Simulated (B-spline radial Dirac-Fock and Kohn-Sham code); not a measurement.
**Magnetic form factor of the 4f shell of Cm⁴⁴⁺**

System: curium as Cm⁴⁴⁺, configuration [Kr] 4d10 4f6.

The computed values come from a radial finite-basis atomic code: configuration-average Dirac-Fock orbitals. ⟨j_K⟩ is the integral of the 4f radial density with the spherical Bessel function j_K(4πsr), s = sin θ/λ.

```csv
s (Å⁻¹),⟨j0⟩,⟨j2⟩,⟨j4⟩,⟨j6⟩
0,1.0000,0.0000,0.0000,0.0000
0.04,0.9989,0.0005,0.0000,0.0000
0.05,0.9982,0.0007,0.0000,0.0000
0.06,0.9975,0.0010,0.0000,0.0000
0.08,0.9955,0.0018,0.0000,0.0000
0.1,0.9930,0.0028,0.0000,0.0000
0.12,0.9899,0.0040,0.0000,0.0000
0.15,0.9842,0.0063,0.0000,0.0000
0.19,0.9748,0.0100,0.0000,0.0000
0.24,0.9601,0.0158,0.0001,0.0000
0.31,0.9342,0.0259,0.0003,0.0000
0.39,0.8978,0.0400,0.0007,0.0000
0.49,0.8433,0.0605,0.0016,0.0000
0.62,0.7606,0.0905,0.0038,0.0001
0.79,0.6396,0.1314,0.0090,0.0004
0.99,0.4921,0.1752,0.0190,0.0013
1.26,0.3081,0.2166,0.0389,0.0043
1.59,0.1353,0.2311,0.0684,0.0118
```

Radial moments of the shell: ⟨r²⟩ = 0.09593, ⟨r⁴⟩ = 0.01467, ⟨r⁶⟩ = 0.003287 in powers of bohr.
